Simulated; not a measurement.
Os III, configuration [Xe] 4f14 5d6.

Calculated with a radial shooting solver on a logarithmic mesh with Libxc functionals: scalar-relativistic Kohn-Sham, exchange-only r2SCAN, spin-unpolarised, spherical densities, finite nucleus; meta-GGA in the generalised Kohn-Sham scheme; Fermi nuclear charge, rms radius 5.4126 fm.

Energy parts (eV):
part                   energy
total              -469317.11
kinetic             520124.38
electron-nucleus  -1161984.69
Hartree             181622.32
exchange             -9079.13

Orbitals (lengths in bohr, moments of r in powers of bohr):
| orbital | occ. | eigenvalue (eV) | <r^2> | <r> | <1/r> |
|---|---|---|---|---|---|
| 1s | 2 | -73960.16 | 0.0004336 | 0.01774 | 90.42 |
| 2s | 2 | -12922.10 | 0.006641 | 0.07489 | 21.19 |
| 2p | 6 | -11252.51 | 0.005534 | 0.06728 | 19.05 |
| 3s | 2 | -3030.263 | 0.04290 | 0.1937 | 7.863 |
| 3p | 6 | -2537.585 | 0.04383 | 0.1944 | 7.221 |
| 3d | 10 | -1985.780 | 0.03639 | 0.1763 | 6.802 |
| 4s | 2 | -658.8114 | 0.2104 | 0.4319 | 3.341 |
| 4p | 6 | -496.3526 | 0.2396 | 0.4591 | 3.032 |
| 4d | 10 | -293.3715 | 0.2765 | 0.4889 | 2.706 |
| 4f | 14 | -68.2646 | 0.3823 | 0.5565 | 2.240 |
| 5s | 2 | -109.6269 | 1.150 | 1.012 | 1.324 |
| 5p | 6 | -68.4085 | 1.552 | 1.171 | 1.123 |
| 5d | 6 | -21.7462 | 3.376 | 1.695 | 0.7687 |

The highest occupied level is 5d at -21.746 eV. Summed over all electrons, <r^2> = 42.61 bohr^2, which gives a Langevin (diamagnetic) susceptibility term of -33.7 x 10^-6 cm^3/mol. For comparison, the ionisation energy in NIST's Atomic Spectra Database is 25 eV (theoretical). In exact Kohn-Sham theory the highest level is minus the ionisation energy, but local and semilocal functionals leave it too shallow, through self-interaction and a potential that decays too fast; potentials with the right tail come closer. The density falls to 0.001 e/bohr^3 at r = 3.67 bohr. The electron density at the nucleus is 1.788e+06 e/bohr^3 (large components only).

Beside tabulated values, note that spin-unpolarised runs miss the spin-polarisation part of the exchange energy of open shells.

Cost: the calculation behind this took 0.16 s of wall time on one thread of Arm Neoverse N1. The host was shared, so the time is rough.
